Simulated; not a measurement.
The numbers below are computed, except where a source is named.
All-electron atom: Sg2+ in [Rn] 5f14 6d2.75 7s1 6f0.25 (fractional occupations, a model configuration). Level of theory: scalar-relativistic Kohn-Sham, r2SCAN, spin-polarised, spherical densities, finite nucleus; open shells are filled with parallel spins first (spin-orbit coupling, left out, can overturn this in heavy ions); meta-GGA in the generalised Kohn-Sham scheme; Fermi nuclear charge, rms radius 5.97 fm (estimated from 0.836 A^(1/3) + 0.57 fm) (a radial shooting solver on a logarithmic mesh with Libxc functionals).

Local quantities along the radius. ELF = 1/(1 + alpha^2) is the electron localisation function; alpha = (tau - tau_W)/tau_unif compares the Pauli kinetic energy density with that of the uniform gas (summed over spins). tau is taken from the large components.

```
   r/bohr * ELF (the largest magnitude, 0.999, reaches the edge; | marks zero)
  0.00131 |                                                      *
 0.001833 |                                                      *
 0.002565 |                                                      *
 0.003589 |                                                      *
 0.005063 |                                                     *
 0.007085 |                                                 *
 0.009914 |                                  *
  0.01387 |                  *
  0.01941 |                       *
  0.02738 |                                      *
  0.03832 |                                      *
  0.05362 |                     *
  0.07504 |                         *
   0.1058 |                                     *
   0.1481 |                    *
   0.2073 |                              *
     0.29 |                                    *
   0.4058 |               *
   0.5725 |                                  *
   0.8011 |                           *
    1.121 |                          *
    1.569 |                          *
    2.213 |                     *
    3.096 |                 *
    4.333 |*
    6.063 *
    8.484 *
    11.97 *
```

On this mesh the ELF has minima near r = 0.016, 0.063, 0.18, 0.41, 0.95 bohr, which separate the shells, and maxima near 0.032 (0.75), 0.11 (0.70), 0.25 (0.70), 0.57 (0.64), 1.3 (0.51), 2.6 (0.40).

The run behind this took 0.36 s of wall time on one thread of Intel Xeon Platinum 8375C. The host was shared with other jobs, which can slow a run.
